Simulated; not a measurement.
Cu(PH3)(CN) (CH3CuNP). Total charge 0; singlet. Geometry PBE-D4/def2-SVP.

```xyz
7

Cu   -0.001    0.357    0.777
P    -0.005   -0.562   -1.212
H     0.255    0.249   -2.362
H    -1.190   -1.205   -1.690
H     0.920   -1.615   -1.502
C     0.007    1.139    2.461
N     0.014    1.638    3.528
```

B3LYP takes the VWN-RPA correlation.

(1) Estimate the orbital energies around the gap (eV) with r2SCAN-D4/def2-TZVPD, B97M-V/def2-TZVP, B3LYP-D4/def2-TZVP, PBE0-D4/def2-SVP, PBE0-D4/def2-TZVPD.

Answers

(1) 
| orbital | r2SCAN-D4/def2-TZVPD | B97M-V/def2-TZVP | B3LYP-D4/def2-TZVP | PBE0-D4/def2-SVP | PBE0-D4/def2-TZVPD |
| --- | --- | --- | --- | --- | --- |
| HOMO−5 | -7.61 | -7.71 | -8.64 | -8.53 | -8.99 |
| HOMO−4 | -7.06 | -7.13 | -8.64 | -8.53 | -8.99 |
| HOMO−3 | -7.06 | -7.13 | -8.63 | -8.53 | -8.91 |
| HOMO−2 | -6.79 | -6.74 | -7.65 | -7.58 | -7.92 |
| HOMO−1 | -6.79 | -6.74 | -7.65 | -7.58 | -7.92 |
| HOMO | -6.50 | -6.54 | -7.60 | -7.44 | -7.81 |
| LUMO | -2.19 | -2.18 | -1.63 | -0.92 | -1.57 |
| LUMO+1 | -2.19 | -2.17 | -1.63 | -0.92 | -1.57 |
| LUMO+2 | -1.06 | -1.41 | -1.00 | -0.40 | -0.98 |
| LUMO+3 | -0.09 | 0.37 | 0.90 | 1.71 | 0.30 |
| LUMO+4 | -0.09 | 0.37 | 0.90 | 1.72 | 0.30 |
| LUMO+5 | 0.44 | 0.55 | 1.09 | 1.88 | 0.81 |

Wall-clock times with 7 atoms in the input: PBE0-D4/def2-SVP single point, 1.3 s; B3LYP-D4/def2-TZVP single point, 3.5 s; PBE0-D4/def2-TZVPD single point, 4 s; r2SCAN-D4/def2-TZVPD single point, 4.9 s; B97M-V/def2-TZVP single point, 8 s. They ran on 4 threads of Arm Neoverse V1. This isn't a like-for-like benchmark. The hosts were shared with other jobs. The program was a development build.
